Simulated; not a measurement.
U3+, 89 electrons, occupied as [Xe] 4f14 5d10 5f3 6p6 6d2 (not the ground configuration).

All-electron calculation, Dirac Kohn-Sham, RPBE, spin-unpolarised, spherical densities, point nucleus; open shells are shared between the two j in proportion to 2j + 1. Program: a radial shooting solver on a logarithmic mesh with Libxc functionals.

Energy parts (hartree):
part                       energy
total                 -28078.6192
kinetic                34461.4124
electron-nucleus      -72433.6308
Hartree                10371.9531
exchange-correlation    -478.3539

Orbitals (lengths in bohr, moments of r in powers of bohr; <r^-3> diverges for s and p1/2):
| orbital | occ. | eigenvalue (hartree) | <r^-3> |
|---|---|---|---|
| 1s1/2 | 2 | -4258.177 | - |
| 2s1/2 | 2 | -796.1465 | - |
| 2p1/2 | 2 | -767.4619 | - |
| 2p3/2 | 4 | -626.7226 | 35330 |
| 3s1/2 | 2 | -201.8065 | - |
| 3p1/2 | 2 | -188.8289 | - |
| 3p3/2 | 4 | -156.3985 | 8762 |
| 3d3/2 | 4 | -135.9663 | 1559 |
| 3d5/2 | 6 | -129.3911 | 1200 |
| 4s1/2 | 2 | -52.26920 | - |
| 4p1/2 | 2 | -46.43262 | - |
| 4p3/2 | 4 | -37.97866 | 2310 |
| 4d3/2 | 4 | -28.71784 | 385.4 |
| 4d5/2 | 6 | -27.16389 | 288.7 |
| 4f5/2 | 6 | -14.99704 | 71.16 |
| 4f7/2 | 8 | -14.59226 | 66.60 |
| 5s1/2 | 2 | -12.47928 | - |
| 5p1/2 | 2 | -10.21894 | - |
| 5p3/2 | 4 | -8.22061 | 544.4 |
| 5d3/2 | 4 | -4.91589 | 75.24 |
| 5d5/2 | 6 | -4.61771 | 55.66 |
| 6s1/2 | 0 | -2.78789 | - |
| 6p1/2 | 2 | -2.11109 | - |
| 6p3/2 | 4 | -1.74961 | 96.44 |
| 5f5/2 | 1.28571 | -1.18590 | 6.641 |
| 5f7/2 | 1.71429 | -1.14998 | 6.107 |
| 6d3/2 | 0.8 | -0.94088 | 9.170 |
| 6d5/2 | 1.2 | -0.90482 | 6.752 |
| 7p1/2 | 0 | -0.68633 | - |
| 7p3/2 | 0 | -0.61759 | 18.93 |
| 6f5/2 | 0 | -0.36812 | 0.4787 |
| 6f7/2 | 0 | -0.36550 | 0.4587 |

The highest occupied level is 6d5/2 at -24.621 eV. The configuration is held as typed, so some empty levels lie below it. Summed over all electrons, <r^2> = 58.13 bohr^2, which gives a Langevin (diamagnetic) susceptibility term of -46 x 10^-6 cm^3/mol.

The run behind this took 0.34 s of wall time on one thread (processor not recorded).
